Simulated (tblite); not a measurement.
Compound: C6H11FSSi.
Structure used (GFN2-xTB), in Å, numbered top down from 1:
```xyz
20
C6H11FSSi angstrom
F     -1.8283    1.8900   -0.8308
C     -1.5778    1.4487    0.4507
C     -1.7029   -0.0502    0.5227
C     -0.8876   -0.8078    1.5502
C     -0.5484   -0.8892    0.1140
C     -0.2347   -1.9350   -0.8843
C      0.6471   -0.7167   -0.7342
S      2.2974   -0.9337   -0.0333
Si     2.6968    1.0706    0.6046
H     -2.3059    1.9510    1.0975
H     -0.5622    1.7764    0.6985
H     -2.6981   -0.4169    0.2988
H     -1.3395   -1.6665    2.0244
H     -0.2384   -0.2416    2.2027
H     -0.8399   -2.0156   -1.7760
H      0.1539   -2.8765   -0.5241
H      0.6315    0.0283   -1.5191
H      2.3077    1.9572   -0.4853
H      1.9044    1.3725    1.7959
H      4.1198    1.0658    0.8819
```

Level: GFN2-xTB in tblite, geometry and Hessian alike; calculated harmonic values, unscaled, isolated species. The method is semi-empirical: single wavenumbers can be off by several per cent or more. Modes of hydrogen on silicon can be 10 to 20 % off. One conformer, not necessarily the lowest.

Harmonic wavenumbers (cm⁻¹): 40.3, 48.6, 77.8, 111.8, 129.6, 144.3, 181.2, 298.9, 337.3, 397.0, 412.1, 485.6, 520.2, 536.7, 564.4, 663.4, 695.2, 739.6, 774.7, 797.1, 833.6, 882.5, 913.1, 940.4, 965.3, 1016.8, 1026.0, 1041.2, 1051.7, 1067.7, 1072.7, 1115.0, 1121.0, 1130.5, 1179.7, 1216.0, 1220.7, 1298.0, 1340.9, 1420.4, 1440.0, 1441.2, 1620.1, 2266.5, 2310.6, 2386.8, 2933.8, 2939.9, 3029.7, 3042.5, 3073.2, 3078.2, 3089.1, 3090.4.

A = 1520, B = 792.9, C = 639.4 MHz; mass 162.033 u (most abundant isotopes); point group C1, symmetry number 1.

Problem. What is the zero-point energy?

Solution. ½Σν̃ = 32775 cm⁻¹ = 392.08 kJ/mol.

Problem. What is S at 350 K and 1 bar for an ideal gas of classical rigid rotors and harmonic oscillators?

Solution. Translation 175.64, rotation 129.24, vibration 172.48: S = 477.4 J/(mol K).

Problem. And Cp and H(350 K) − H(0)?

Solution. Cp = 203.95 J/(mol K), of which vibrations give 170.69 (their classical limit is 54 R = 449.0); H(350 K) − H(0) = 42.05 kJ/mol without the zero-point energy, 30.41 from vibrations.

Problem. What must be added to the electronic energy to get the Gibbs energy at 350 K and 1 bar?

Solution. ZPE + [H(350 K) − H(0)] − T·S = 392.08 + 42.05 − 167.08 = 267.05 kJ/mol.

Problem. Which modes carry the vibrational entropy at 350 K?

Solution. 40.3 cm⁻¹: 23.27; 48.6 cm⁻¹: 21.72; 77.8 cm⁻¹: 17.83; 111.8 cm⁻¹: 14.85; 129.6 cm⁻¹: 13.65; 144.3 cm⁻¹: 12.78 J/(mol K); the other 48 give 68.38 together.

Problem. How do the functions run with temperature in this model?

Solution. 
| T (K) | S (J/(mol K)) | Cp (J/(mol K)) | H − H(0) (kJ/mol) | G − H(0) (kJ/mol) | ln q(vib) |
| --- | --- | --- | --- | --- | --- |
| 150 | 351.6 | 107.9 | 11.00 | -41.73 | 4.18 |
| 250 | 417.4 | 154.9 | 24.08 | -80.26 | 7.29 |
| 298.15 | 446.7 | 179.0 | 32.12 | -101.06 | 8.74 |
| 400 | 506.1 | 226.3 | 52.82 | -149.61 | 11.78 |
| 600 | 611.9 | 295.5 | 105.49 | -261.66 | 17.63 |
| 900 | 744.8 | 358.7 | 204.48 | -465.88 | 25.81 |

q(vib) and H(0) count from the zero-point level.

Hindered rotation and anharmonicity are outside this model. Other conformers, if any are populated, would add a mixing term that is left out. The structure is chiral; the term R ln 2 for an equal mix with its mirror image is left out.

The GFN2-xTB harmonic vibrations run behind this (20 atoms in its input) took 1.6 s (wall time) on one thread of Arm Neoverse N1. The host was shared, so the time is rough.
